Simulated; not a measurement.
Consider the ligand exchange at a B–C bond: `BC1(F)CC1` + acetic acid → `BOC(C)=O` + `FC1CC1`.

Program: an electronic-structure code. Geometries: PBE0-D4/def2-TZVP. ΔE: electronic, gas phase. CCSD(T)/CBS is the MP2 limit (def2-TZVPP, def2-QZVPP) plus CCSD(T) − MP2 in def2-TZVPP, frozen cores. Functionals use def2-TZVPP. B3LYP here is the variant with VWN-RPA as its local correlation; programs differ in this. HSE06 is defined as in plane-wave codes. One conformer a species, not always the lowest.

(1) Is it downhill or uphill in electronic energy at CCSD(T)/CBS, and by how much? (Estimate.)

(2) What do these levels give: PBE0-D4, B3LYP-D4, HSE06-D4, r2SCAN, BHLYP, HF/def2-SVP, MP2/def2-SVP, HF/def2-TZVPP, MP2/def2-TZVPP, SCS-MP2/def2-TZVPP, SCS-MP2/def2-QZVPP, MP2/CBS(def2)? (An estimate is asked.)

Largest T1 diagnostic among the species: 0.015.

Answers

(1) The calculation gave: Downhill: ΔE = -19.0 kcal/mol.

(2) The calculation gave: PBE0-D4 -17.4, B3LYP-D4 -19.1, HSE06-D4 -17.3, r2SCAN -17.4, BHLYP -20.6, HF/def2-SVP -23.6, MP2/def2-SVP -21.7, HF/def2-TZVPP -22.5, MP2/def2-TZVPP -19.0, SCS-MP2/def2-TZVPP -20.0, SCS-MP2/def2-QZVPP -19.8, MP2/CBS(def2) -18.4 kcal/mol.

From PBE to PBE0 (25 % exact exchange), in def2-TZVPP and without D4, ΔE moves by −0.9 kcal/mol. At CCSD(T), def2-SVP lies −3.3 kcal/mol from the extrapolated value and def2-TZVPP −0.6 kcal/mol.

Wall times of runs on species here (8 to 11 atoms): PBE0-D4/def2-TZVPP single point (4 runs), 1.1 to 2.6 s each; PBE0-D4/def2-TZVP vibrational analysis (4 runs), 43 s to 1.8 min each. They ran on 2 to 4 threads of Arm Neoverse V1 or Arm Neoverse V2 (where recorded). Some hosts were shared with other jobs. The program was a development build.
